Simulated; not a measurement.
All-electron atom: the bismuth ion Bi34+ in [Kr] 4d8 4f3 5d2 (not the ground configuration). Calculated with a radial shooting solver on a logarithmic mesh with Libxc functionals: Dirac Kohn-Sham, LDA (Slater exchange, Perdew-Zunger correlation), spin-unpolarised, spherical densities, finite nucleus; open shells are shared between the two j in proportion to 2j + 1; Fermi nuclear charge, rms radius 5.5211 fm.

Normalised radial functions P(r) = r R(r) (large component), r in bohr:

r	5s1/2	5p1/2	5d3/2
0.002236	0.2328	0.0446	0.0004
0.003309	0.2836	0.0690	0.0009
0.004897	0.3236	0.1084	0.0024
0.00719	0.3298	0.1687	0.0061
0.01064	0.2672	0.2594	0.0157
0.01575	0.0976	0.3763	0.0398
0.0233	-0.1799	0.4842	0.0963
0.03449	-0.4540	0.4855	0.2146
0.05104	-0.4565	0.2323	0.4163
0.07554	0.0406	-0.3040	0.6409
0.1109	0.6596	-0.7005	0.6381
0.1641	0.3888	-0.2361	0.0725
0.2429	-0.7788	0.8267	-0.7928
0.3595	-0.5834	0.5434	-0.6439
0.532	1.1931	-1.1519	0.8507
0.7873	1.3016	-1.3170	1.3897
1.165	0.2806	-0.3128	0.4664
1.711	0.0107	-0.0138	0.0321

5s1/2 (empty): eigenvalue -1111.4 eV, 4 radial nodes at r = 0.0183, 0.0738, 0.188, 0.411 bohr, <r> = 0.647 bohr, 90 % of the charge inside 0.899 bohr. 5p1/2 (empty): eigenvalue -1055.2 eV, 3 radial nodes at r = 0.0615, 0.179, 0.410 bohr, <r> = 0.655 bohr, 90 % of the charge inside 0.915 bohr. 5d3/2: eigenvalue -907.85 eV, 2 radial nodes at r = 0.170, 0.433 bohr, <r> = 0.705 bohr, 90 % of the charge inside 0.994 bohr.

Cost: the run behind this took 0.18 s (wall time) on one thread (processor not recorded).
